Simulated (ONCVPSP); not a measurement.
## An odd input for ONCVPSP 4.0.1 (dysprosium (Dy))

Command:

```bash
oncvpsp.x < Dy.dat > Dy.out
```

Input:

```
# ATOM AND REFERENCE CONFIGURATION
# atsym  z   nc   nv     iexc    psfile
  Dy 66.00   10    4  -109134      upf
#
#   n    l    f
    1    0    2.00
    2    0    2.00
    2    1    6.00
    3    0    2.00
    3    1    6.00
    3    2   10.00
    4    0    2.00
    4    1    6.00
    4    2   10.00
    4    3    9.00
    5    0    2.00
    5    1    6.00
    5    2    1.00
    6    0    2.00
#
# PSEUDOPOTENTIAL AND OPTIMIZATION
# lmax
    3
#
#   l,   rc,      ep,       ncon, nbas, qcut
    0    1.95    0.00    4    7    6.50
    1    2.25    0.00    3    8    7.40
    2    2.75    0.00    4    8    6.20
    3    2.35    0.06    7    7    5.50
#
# LOCAL POTENTIAL
# lloc, lpopt,  rc(5),   dvloc0
    4    5    1.85    3.00
#
# VANDERBILT-KLEINMAN-BYLANDER PROJECTORs
# l, nproj, debl
    0    2    1.20
    1    2    3.90
    2    2    3.20
    3    2    3.40
#
# MODEL CORE CHARGE
# icmod, fcfact, rcfact
    1    0.50    0.00
#
# LOG DERIVATIVE ANALYSIS
# epsh1, epsh2, depsh
   -3.00    5.00    0.02
#
# OUTPUT GRID
# rlmax, drl
    6.00    0.01
#
# TEST CONFIGURATIONS
# ncnf
    4
# nvcnf
#   n    l    f
    4
    5    0    2.00
    5    1    6.00
    5    2    1.00
    6    0    1.00
#
    4
    5    0    2.00
    5    1    6.00
    5    2    1.00
    6    0    0.00
#
    4
    5    0    2.00
    5    1    6.00
    5    2    0.00
    6    0    0.00
#
    4
    5    0    2.00
    5    1    6.00
    5    2    1.00
    6    0    1.50
#
```

This is an input that runs to its end, with one change: ncon of l = 3 set to 7. The unchanged file is no sound one. Note: ghosts flagged at negative energy: f at -35.8 eV; no localised positive-energy state flagged. A true bound ghost makes a file unfit for plane-wave use.

**Question.** How does the run end?

**Answer.** The program refuses the input: "test_data: must have 3 <= ncon <= 5, l= 3".

```
ONCVPSP  (Optimized Norm-Conservinng Vanderbilt PSeudopotential)
scalar-relativistic version 4.0.1

test_data: must have 3 <= ncon <= 5, l=   3
test_data: must have ncon+3 <= nbas <= ncon+5, l=   3
 for nproj=2
ERROR: test_data found   2 ERROR; stopping
```
